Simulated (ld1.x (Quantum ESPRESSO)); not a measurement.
**BLYP PAW dataset for Pm, fully relativistic all-electron reference.**

ld1.x (Quantum ESPRESSO) 7.5 was run on this input:

```
&input
   title='Pm', zed=61., rel=2, dft='BLYP', iswitch=3,
   config='[Xe] 4f4 5d1 6s2 6p0', rel_dist='average',
   nld=7, rlderiv=3.65, eminld=-4.0, emaxld=5.0, deld=0.02
 /
 &inputp
   pseudotype=3, lpaw=.true., tm=.true., lloc=-1, rcloc=2.55,
   nlcc=.true., new_core_ps=.true.,
   which_augfun='BESSEL', rmatch_augfun=0.55,
   file_pseudopw='Pm.UPF', file_wfcaegen='ae.wfc', file_wfcncgen='nc.wfc', file_beta='beta', file_chi='chi', file_wfcusgen='us.wfc'
 /
8
6S  1  0   2.00   0.00  2.10  2.85  0.0
6S  1  0   0.00   0.35  2.10  2.85  0.0
5P  2  1   6.00   0.00  2.65  3.35  0.0
6P  3  1   0.00   0.00  2.65  3.35  0.0
5D  3  2   1.00   0.00  2.15  2.75  0.0
5D  3  2   0.00   0.90  2.15  2.75  0.0
4F  4  3   4.00   0.00  0.75  1.05  0.0
4F  4  3   0.00   4.15  0.75  1.05  0.0
 &test
   configts(1)='4f4 5p6 5d1 6s2 6p0'
 /
```

Command:

```bash
ld1.x < Pm.in > Pm.out
```

Output (shortened: banner, matrices, multipoles, cross overlaps and the repeated all-electron block are left out):

```
[... start of the log left out ...]
       (This warning will only be printed once per wavefunction)

       Zero norm: self consistency problem; state:  7 (l=  0, j=0.5)

       Warning: n=4, l=3 expected 0 nodes, found 1
       Setting wfc to zero for this iteration
       (This warning will only be printed once per wavefunction)

       Zero norm: self consistency problem; state:  1 (l=  3, j=2.5)
       Zero norm: self consistency problem; state:  2 (l=  3, j=3.5)

       Warning: n=2, l=1 expected 0 nodes, found 1
       Setting wfc to zero for this iteration
       (This warning will only be printed once per wavefunction)

       Zero norm: self consistency problem; state:  7 (l=  0, j=0.5)
       Zero norm: self consistency problem; state:  1 (l=  3, j=2.5)
       Zero norm: self consistency problem; state:  2 (l=  3, j=3.5)
       Zero norm: self consistency problem; state:  7 (l=  0, j=0.5)
       Zero norm: self consistency problem; state:  1 (l=  3, j=2.5)
       Zero norm: self consistency problem; state:  2 (l=  3, j=3.5)
       Zero norm: self consistency problem; state:  4 (l=  1, j=1.5)

       Warning: n=3, l=2 expected 0 nodes, found 2
       Setting wfc to zero for this iteration
       (This warning will only be printed once per wavefunction)

       Zero norm: self consistency problem; state:  5 (l=  2, j=1.5)
       Zero norm: self consistency problem; state:  7 (l=  0, j=0.5)

 %%%%%%%%%%%%%%%%%%%%%%%%%%%%%%%%%%%%%%%%%%%%%%%%%%%%%%%%%%%%%%%%%%%%%%%%%%%%%%
     Error in routine new_paw_hamiltonian (1):
     negative rho
 %%%%%%%%%%%%%%%%%%%%%%%%%%%%%%%%%%%%%%%%%%%%%%%%%%%%%%%%%%%%%%%%%%%%%%%%%%%%%%

     stopping ...
```

The run stopped because the pseudo-density turned negative during the self-consistent test, most likely because a state had been found with a wrong node count and its wave set to zero before.

The run took about 1.1 s on one core of a shared server CPU.
